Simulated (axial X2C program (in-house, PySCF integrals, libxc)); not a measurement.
Spin–orbit effects down a group: molecules with C (ions), CCSD

Calculated with an axial X2C code built on PySCF integrals, spin-free (one-electron X2C) or two-component (2c: spin–orbit coupling with atomic mean-field Coulomb and Gaunt terms, which also bring small scalar terms), in Dyall basis sets with cores contracted in-house; open shells are unrestricted.

Basis sets: At dyall-acv3z, Br dyall-acv3z, C dyall-av3z, Cl dyall-av3z, I dyall-acv3z. Frozen shells (counts by l): CCl⁻ Cl 2s1p, C 1s, 12 electrons correlated; CBr⁻ Br 3s2p1d, C 1s, 12 electrons correlated; CI⁻ I 4s3p2d, C 1s, 12 electrons correlated; AtC⁻ At 5s4p3d1f, C 1s, 12 electrons correlated. Coupled cluster in natural virtuals with an MP2 remainder. Where the outer core of a metal is frozen, bonds come out longer and ionisation energies lower.

| molecule | spin-free state | Re (Å) | ωe (cm⁻¹) | De (eV) | 2c state | Re 2c (Å) | ωe 2c (cm⁻¹) | De 2c (eV) |
| --- | --- | --- | --- | --- | --- | --- | --- | --- |
| CCl⁻ | M_S = 1, Λ = 0 | 1.890 | 473.2 | 1.54 | Ω = 1 | 1.890 | 473.2 | 1.54 |
| CBr⁻ | M_S = 1, Λ = 0 | 2.062 | 408.7 | 1.38 | Ω = 1 | 2.062 | 408.7 | 1.38 |
| CI⁻ | M_S = 1, Λ = 0 | 2.260 | 375.7 | 1.27 | Ω = 1 | 2.263 | 374.7 | 1.27 |
| AtC⁻ | M_S = 1, Λ = 0 | 2.371 | 357.4 | 1.22 | Ω = 1 | 2.395 | 345.2 | 1.24 |

**Question.** Work out the shifts from the spin-free to the two-component result.

**Answer.** 

| molecule | 2c state | ΔRe (Å) | Δωe (cm⁻¹) | ΔDe (eV) |
| --- | --- | --- | --- | --- |
| CCl⁻ | Ω = 1 | 0.000 | 0.0 | 0.00 |
| CBr⁻ | Ω = 1 | 0.000 | noise | 0.00 |
| CI⁻ | Ω = 1 | 0.003 | noise | 0.00 |
| AtC⁻ | Ω = 1 | 0.024 | -12.2 | 0.02 |

Shifts of one unit in the last digit are rounding. Where the truncated virtual spaces of the two runs make Δωe unreliable it is marked noise.

Fragments in 2c: Cl- + C, Br- + C, I- + C, At- + C. Each entry is the lowest single determinant of a limited PBE0 search at one distance. De goes to single-determinant-based atoms at the same level (for ions the charge split of lowest energy) and is withheld (n/a) where an atom does not fit its ground term or J level. Main or longest-lived isotopes. One determinant is a doubtful description, or other states lie close, for CCl⁻, CBr⁻, CI⁻, AtC⁻; these need not be ground states, and all values refer to the states named. Some open-shell Ω = 0 determinants are out of reach, so the Ω given for CCl⁻, CBr⁻, CI⁻, AtC⁻ need not be the lowest component. With several unpaired electrons the Ω given is that of one determinant, not necessarily of the lowest component. Some light 2c atoms are not at their ground J level, so De misses part of their lowering (0.04 eV or less).

Time and hardware: 8 timed runs behind this (inputs of 2 atoms) took 29 to 52 s of wall time each (median 36 s), on one thread of Arm Neoverse V1. The hosts were shared with other jobs, which can slow a run.
